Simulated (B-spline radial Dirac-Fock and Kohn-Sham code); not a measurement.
What relativity does to the binding energies of Ac⁴⁺

System: the Ac⁴⁺ ion, configuration [Xe] 4f14 5d10 6s2 6p5.

Both columns are ΔSCF binding energies of the configuration average from a radial finite-basis atomic code: non-relativistic Hartree-Fock with a point nucleus, and Dirac-Fock with a finite nucleus and the Coulomb interaction alone, averaged over the two j levels with weights 2j+1.

```tsv
shell	Hartree-Fock (eV)	Dirac-Fock (eV)	shift (eV)	shift (%)
1s	94364.0	107451.9	+13087.96	+13.87
2s	16401.9	19986.0	+3584.11	+21.85
2p	15824.1	17049.7	+1225.60	+7.75
3s	4159.4	5072.8	+913.37	+21.96
3p	3879.7	4226.6	+346.87	+8.94
3d	3362.9	3331.6	-31.29	-0.93
4s	1084.2	1325.1	+240.94	+22.22
4p	955.7	1040.9	+85.14	+8.91
4d	718.7	704.7	-14.01	-1.95
4f	390.5	355.9	-34.60	-8.86
5s	271.0	323.7	+52.71	+19.45
5d	131.6	124.4	-7.29	-5.53
6s	71.92	81.93	+10.01	+13.92
6p	56.09	57.83	+1.74	+3.10
```

Relativity binds 1s, 2s, 2p, 3s, 3p, 4s, 4p, 5s, 6s, 6p more strongly, among those listed most of all 4s in relative terms, and 3d, 4d, 4f, 5d more weakly, because the contracted s and p shells screen the nucleus better.

Values without a named source are computed, but for edge energies of neutral atoms, which are taken from tables.
